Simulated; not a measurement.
Consider the redistribution: `[Cl][InH][SeH]` + `C#C[SiH](F)F` → `[F][In]([Cl])[SeH]` + `C#C[SiH2]F`.

Calculated with an electronic-structure code (gas phase, PBE0-D4/def2-TZVP geometries, no zero-point term in ΔE). CCSD(T)/CBS adds triple-zeta CCSD(T) − MP2 to the extrapolated MP2 energy (def2 sets, frozen cores). This one scheme is used for every species. DFT in def2-TZVPP. B3LYP here is the variant with VWN-RPA as its local correlation; programs differ in this. def2 core potentials past Kr. For In, Se outer-core shells are correlated without core-valence functions, which leaves a few kJ/mol of doubt a bond. Scalar relativity is left out up to krypton. One conformer a species, not always the lowest.

`[Cl][InH][SeH]`:

Z-matrix (Å, degrees):
```
In
Cl 1 2.330
Se 1 2.485 2 110.9
H 1 1.702 2 119.0 3 180.0
H 3 1.470 1 91.8 2 180.0
```

`C#C[SiH](F)F`:

```xyz
7

C     1.261    1.437   -0.480
C     0.501    0.549   -0.187
Si   -0.695   -0.731    0.256
F    -0.740   -1.819   -0.892
F    -0.216   -1.453    1.579
H     1.939    2.219   -0.739
H    -2.050   -0.202    0.464
```

`[F][In]([Cl])[SeH]`:

```xyz
5

F    -0.195   -0.441    1.984
In    0.210    0.450    0.310
Cl    1.172    2.525    0.554
Se   -0.331   -0.696   -1.805
H    -0.856   -1.839   -1.043
```

`C#C[SiH2]F`:

Cartesian coordinates in Å:
```
C 0.371 1.928 0.075
C 0.146 0.744 0.030
Si -0.235 -1.030 -0.054
F 1.032 -1.862 0.444
H 0.574 2.974 0.116
H -1.371 -1.340 0.840
H -0.519 -1.415 -1.453
```

| level | ΔE (kcal/mol) |
| --- | --- |
| revPBE-D4 | 21.8 |
| r2SCAN-D4 | 24.8 |
| B3LYP-D4 | 24.2 |
| ωB97X-V | 23.9 |
| ωB97M-V | 25.4 |
| B2PLYP | 24.3 |
| MP2/def2-SVP | 19.7 |
| SCS-MP2/def2-QZVPP | 24.5 |

Problem. What does CCSD(T)/CBS give? (An estimate is asked.)

Solution. Computed: +24.6 kcal/mol. The listed levels differ from it by -2.8, 0.2, -0.4, -0.7, 0.8, -0.3, -4.9, -0.1 kcal/mol.

Largest T1 diagnostic among the species: 0.013.

From BLYP to BHLYP (50 % exact exchange), in def2-TZVPP and without D4, ΔE moves by +4.2 kcal/mol. Leaving LDA and LC-ωPBE aside and taking each functional with its dispersion term where it has one, the values, not all of them listed here, spread over 4.6 kcal/mol, from revPBE-D4 to r2SCAN0-D4. LDA lies +4.6 kcal/mol from PBE without D4. At CCSD(T), def2-SVP lies −4.6 kcal/mol from the extrapolated value and def2-TZVPP +1.1 kcal/mol.

CCSD(T)/CBS has its own doubt, a few kJ/mol and more with outer-core shells, so smaller differences from it don't rank the levels.

Wall times of runs on species here (5 to 7 atoms): revPBE-D4/def2-TZVPP single point (4 runs), 1.3 to 2.4 s each on 2 to 4 threads; LC-wPBE/def2-TZVPP single point, 3.2 s on 2 threads; r2SCAN0-D4/def2-TZVPP single point (4 runs), 3.5 to 7.5 s each on 2 to 4 threads; CCSD(T)/def2-QZVPP single point, 8.5 s on one NVIDIA H100 GPU, with 2 threads; MP2/def2-QZVPP single point (3 runs), 9 to 16 s each on 2 to 4 threads; PBE0-D4/def2-TZVP vibrational analysis (4 runs), 61 s to 4.4 min each on 2 to 4 threads. The processor wasn't recorded. Some GPUs were shared with other jobs. The program was a development build.
